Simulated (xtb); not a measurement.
xtb input (GFN1-xTB):

```bash
xtb mol.xyz --gfn 1 --sp --chrg 0 --uhf 1
```
mol.xyz:
```
3

Bi    -0.12178988    -0.08764525     0.18832819
F     -0.32495132     1.62226459    -0.87482024
F      1.44812468    -0.81398062    -0.86198414
```

End of the output:

```
         :::::::::::::::::::::::::::::::::::::::::::::::::::::
         ::                     SUMMARY                     ::
         :::::::::::::::::::::::::::::::::::::::::::::::::::::
         :: total energy             -12.495493398430 Eh    ::
         :: gradient norm              0.008049510589 Eh/a0 ::
         :: HOMO-LUMO gap              3.555587384416 eV    ::
         ::.................................................::
         :: SCC energy               -12.496707885980 Eh    ::
         :: -> electrostatic           0.124774015331 Eh    ::
         :: repulsion energy           0.001643725490 Eh    ::
         :: dispersion energy         -0.000429237939 Eh    ::
         :: halogen bond corr.         0.000000000000 Eh    ::
         :: add. restraining           0.000000000000 Eh    ::
         :: total charge               0.000000000000 e     ::
         :::::::::::::::::::::::::::::::::::::::::::::::::::::

           -------------------------------------------------
          |                Property Printout                |
           -------------------------------------------------

    * Orbital Energies and Occupations

         #    Occupation            Energy/Eh            Energy/eV
      -------------------------------------------------------------
         1        2.0000           -0.9129910             -24.8438
         2        2.0000           -0.7448294             -20.2678
         3        2.0000           -0.7296813             -19.8556
         4        2.0000           -0.4855665             -13.2129
         5        2.0000           -0.4770028             -12.9799
         6        2.0000           -0.4752953             -12.9334
         7        2.0000           -0.4624153             -12.5830
         8        2.0000           -0.4611802             -12.5494
         9        2.0000           -0.4548248             -12.3764
        10        1.0000           -0.3415973              -9.2953 (HOMO)
        11                         -0.2109318              -5.7397 (LUMO)
        12                         -0.2062760              -5.6131
      -------------------------------------------------------------
                  HL-Gap            0.1306654 Eh            3.5556 eV
             Fermi-level           -0.3372378 Eh           -9.1767 eV

  Mulliken/CM5 charges         n(s)   n(p)   n(d)
     1Bi    0.90385  0.99177   1.989  2.107  0.000
     2F    -0.45192 -0.49589   1.889  5.563  0.000
     3F    -0.45192 -0.49589   1.889  5.563  0.000

Wiberg/Mayer (AO) data.
largest (>0.10) Wiberg bond orders for each atom

 ---------------------------------------------------------------------------
     #   Z sym  total        # sym  WBO       # sym  WBO       # sym  WBO
 ---------------------------------------------------------------------------
Note: The following floating-point exceptions are signalling: IEEE_UNDERFLOW_FLAG IEEE_DENORMAL
normal termination of xtb
     1  83 Bi   1.689 --     3 F    0.844     2 F    0.844
     2   9 F    0.892 --     1 Bi   0.844
     3   9 F    0.892 --     1 Bi   0.844
 ---------------------------------------------------------------------------

Topologies differ in total number of bonds
Writing topology from bond orders to xtbtopo.mol

 dipole moment from electron density (au)
     X       Y       Z
  -1.2524  -0.9013   1.9367  total (Debye):    6.294

           -------------------------------------------------
          | TOTAL ENERGY              -12.495493398430 Eh   |
          | GRADIENT NORM               0.008049510589 Eh/α |
          | HOMO-LUMO GAP               3.555587384416 eV   |
           -------------------------------------------------

------------------------------------------------------------------------
------------------------------------------------------------------------
 total:
 SCF:
```
